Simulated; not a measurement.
Cu(C2H4)F (C2H4CuF). Total charge 0; singlet. Geometry B3LYP-D4/def2-SVP, basis def2-TZVP.

```xyz
8

Cu   -0.399    0.850    0.870
C    -0.345   -0.278   -0.838
C     0.740   -0.578   -0.046
H    -1.251   -0.893   -0.816
H    -0.264    0.437   -1.663
H     1.715   -0.110   -0.216
H     0.729   -1.440    0.630
F    -0.926    2.011    2.079
```

```json
{"run": "A", "HOMO (eV)": "-6.19", "LUMO (eV)": "-2.68"}
{"run": "B", "HOMO (eV)": "-5.92", "LUMO (eV)": "-2.69"}
{"run": "C", "HOMO (eV)": "-10.12", "LUMO (eV)": "0.19"}
{"run": "D", "HOMO (eV)": "-10.43", "LUMO (eV)": "0.36"}
{"run": "E", "HOMO (eV)": "-6.79", "LUMO (eV)": "-2.34"}
{"run": "F", "HOMO (eV)": "-7.60", "LUMO (eV)": "-1.91"}
```

LC-ωPBE has ω = 0.4 bohr⁻¹.

Q: The runs used BLYP, LC-ωPBE, PBE0, r2SCAN, r2SCANh, ωB97M-V. Estimate which is which.

A: A r2SCAN (0 % exact exchange); B BLYP (0 % exact exchange); C ωB97M-V (range-separated); D LC-ωPBE (range-separated); E r2SCANh (10 % exact exchange); F PBE0 (25 % exact exchange). Exact exchange lowers occupied and raises empty levels; among semilocal functionals meta-GGAs tend to open the gap a little, and such runs are hard to tell apart. The gap grows from 3.22 eV (BLYP) to 10.78 eV (LC-ωPBE).

Run times: 6 timed runs behind this (inputs of 8 atoms) took 2.6 to 12 s of wall time each (median 5.8 s), on 2 threads of Arm Neoverse V1. Among them: LC-wPBE/def2-TZVP single point, 3.4 s; wB97M-V/def2-TZVP single point, 12 s. Each time covers all that its run computed. The hosts were shared, and the program was a development build.
